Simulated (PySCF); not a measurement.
Job file and geometry (Å, from GFN2-xTB) of an NMR shielding run on SMILES CCB(OC)n1cccc1, C7H12BNO, GIAO PBE0/pcSseg-1 NMR shielding, non-relativistic, gas phase (PySCF); density fitting, a coarse starting grid and PySCF grid level 2 are the driver's defaults:

```
$ OMP_NUM_THREADS=1 python probes_run.py task.json out

{"job": {"kind": "nmr", "xc": "PBE0", "basis": "pcSseg-1"}, "charge": 0, "multiplicity": 1}
C     -1.640828    -1.583565    -1.029438
C     -1.425835    -0.899764     0.328551
B     -0.395366     0.324195     0.215479
O     -0.722488     1.602228    -0.027426
C     -2.007881     2.126446    -0.226974
N      1.028272     0.092070     0.338389
C      1.675110    -1.105203     0.534320
C      3.018149    -0.895817     0.577609
C      3.225517     0.495503     0.403076
C      1.999184     1.063649     0.259986
H     -0.698424    -1.963662    -1.417096
H     -2.336820    -2.415371    -0.936851
H     -2.043760    -0.880007    -1.755450
H     -1.065599    -1.645525     1.038208
H     -2.396427    -0.568788     0.706222
H     -2.256759     2.782437     0.611403
H     -1.996109     2.717151    -1.146148
H     -2.768484     1.348370    -0.311308
H      1.127713    -2.021945     0.623426
H      3.778268    -1.639427     0.717549
H      4.171965     0.999820     0.387439
H      1.720191     2.086588     0.108185
```

Q: Write the output of this run.

A: 
```
coarse grid: 18280 points
cycle   1  E = -428.1417186443  dE =  1.599e+00  |g| = 6.772e-01  |ddm| = 4.154e+00
cycle   2  E = -428.0631471698  dE =  7.857e-02  |g| = 9.472e-01  |ddm| = 1.226e+00
cycle   3  E = -428.2381134316  dE = -1.750e-01  |g| = 1.364e-01  |ddm| = 7.328e-01
cycle   4  E = -428.2417327796  dE = -3.619e-03  |g| = 4.444e-02  |ddm| = 1.314e-01
cycle   5  E = -428.2421466262  dE = -4.138e-04  |g| = 1.426e-02  |ddm| = 4.167e-02
cycle   6  E = -428.2421835813  dE = -3.696e-05  |g| = 5.917e-03  |ddm| = 1.376e-02
cycle   7  E = -428.2421912085  dE = -7.627e-06  |g| = 9.330e-04  |ddm| = 5.404e-03
final grid: 176328 points
cycle   8  E = -428.3084074185  dE = -6.088e-05  |g| = 1.254e-02  |ddm| = 4.616e-02
cycle   9  E = -428.3083799266  dE =  2.749e-05  |g| = 1.752e-02  |ddm| = 2.014e-02
cycle  10  E = -428.3084414869  dE = -6.156e-05  |g| = 2.066e-03  |ddm| = 1.179e-02
cycle  11  E = -428.3084423582  dE = -8.713e-07  |g| = 2.701e-04  |ddm| = 1.711e-03
cycle  12  E = -428.3084423713  dE = -1.305e-08  |g| = 1.029e-04  |ddm| = 2.785e-04
cycle  13  E = -428.3084423734  dE = -2.115e-09  |g| = 4.613e-05  |ddm| = 1.260e-04
cycle  14  E = -428.3084423739  dE = -5.186e-10  |g| = 1.044e-05  |ddm| = 4.702e-05
converged SCF energy = -428.3084423739

GIAO shielding tensors (ppm)
atom      isotropic    diamagn.    paramagn.     s11        s22        s33       span
  0 C      175.699     247.668     -71.970    168.586    171.577    186.933     18.347
  1 C      179.841     255.380     -75.539    172.199    178.312    189.012     16.813
  2 B       69.125     196.385    -127.260     39.530     78.338     89.507     49.977
  3 O      215.165     398.866    -183.701     38.683    253.775    353.037    314.354
  4 C      131.104     242.847    -111.743    103.544    107.197    182.571     79.027
  5 N       59.228     325.773    -266.545    -24.418     15.816    186.286    210.703
  6 C       60.710     251.159    -190.449    -22.445     67.161    137.414    159.860
  7 C       68.198     258.520    -190.322    -17.667     61.673    160.590    178.257
  8 C       69.261     259.239    -189.978    -15.701     62.139    161.346    177.047
  9 C       60.606     247.897    -187.292    -24.207     63.055    142.970    167.177
 10 H       30.608      31.747      -1.140     25.375     30.490     35.957     10.582
 11 H       30.348      28.566       1.781     25.886     27.063     38.094     12.207
 12 H       30.768      31.000      -0.231     25.712     29.928     36.666     10.954
 13 H       30.417      34.190      -3.773     26.523     28.662     36.066      9.543
 14 H       30.530      33.045      -2.515     26.676     28.959     35.956      9.280
 15 H       27.612      27.885      -0.274     23.574     25.124     34.136     10.562
 16 H       27.520      28.282      -0.762     23.507     25.308     33.745     10.239
 17 H       27.441      30.042      -2.601     22.702     27.864     31.758      9.056
 18 H       24.759      33.338      -8.579     20.614     24.704     28.960      8.346
 19 H       25.186      31.964      -6.779     22.789     25.532     27.235      4.446
 20 H       25.198      31.648      -6.450     22.703     25.719     27.171      4.467
 21 H       24.346      32.246      -7.901     19.436     25.041     28.560      9.124
```

Size and cost of the density-fitted run: 230 basis functions, 93 s wall time on 1 thread of an Arm Neoverse N1, shared host; peak memory 1.1 GiB.
